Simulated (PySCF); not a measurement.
H₆InNO₂, neutral, multiplicity 1. Atoms are numbered in the order given.

```xyz
10

In     0.0239    -0.3027     0.2897
H      0.7858    -1.6927     0.9658
O      0.5293     1.6066     0.8285
H     -0.2368     2.1230     1.1115
O     -1.8118    -0.2441    -0.5871
H     -2.3416    -1.0329    -0.4133
N      1.0576     0.3928    -1.7013
H      1.9133     0.0095    -2.1024
H      1.2286     1.3452    -1.3581
H      0.3337     0.4322    -2.4215
```

Geometry: B3LYP-D3(BJ)/def2-SVP. The structure was generated by enumeration; whether it is a known compound was not checked. The def2 effective core potentials stand for the cores of In; spin–orbit coupling is left out. The values are those of a single conformer.

All values below come from PySCF with PBE/def2-TZVP.

ESP charges are fitted to the potential on shells at 1.4 to 2.0 van der Waals radii. Atomic charges (e):

```json
[
 {"atom": "In1", "Mulliken": "0.71", "Löwdin": "0.15", "ESP fit": "0.74"},
 {"atom": "H2", "Mulliken": "-0.11", "Löwdin": "-0.08", "ESP fit": "-0.20"},
 {"atom": "O3", "Mulliken": "-0.70", "Löwdin": "-0.36", "ESP fit": "-0.77"},
 {"atom": "H4", "Mulliken": "?", "Löwdin": "0.15", "ESP fit": "0.37"},
 {"atom": "O5", "Mulliken": "-0.66", "Löwdin": "-0.34", "ESP fit": "-0.74"},
 {"atom": "H6", "Mulliken": "?", "Löwdin": "0.15", "ESP fit": "0.33"},
 {"atom": "N7", "Mulliken": "?", "Löwdin": "-0.16", "ESP fit": "-0.54"},
 {"atom": "H8", "Mulliken": "?", "Löwdin": "0.16", "ESP fit": "0.26"},
 {"atom": "H9", "Mulliken": "?", "Löwdin": "0.18", "ESP fit": "0.29"},
 {"atom": "H10", "Mulliken": "?", "Löwdin": "0.17", "ESP fit": "0.26"}
]
```

### Question
Some entries are withheld; supply them. (Estimate from the structure and the level; the computed values follow.)

### Answer

- H4, Mulliken: 0.30
- H6, Mulliken: 0.29
- N7, Mulliken: -0.64
- H8, Mulliken: 0.26
- H9, Mulliken: 0.28
- H10, Mulliken: 0.28
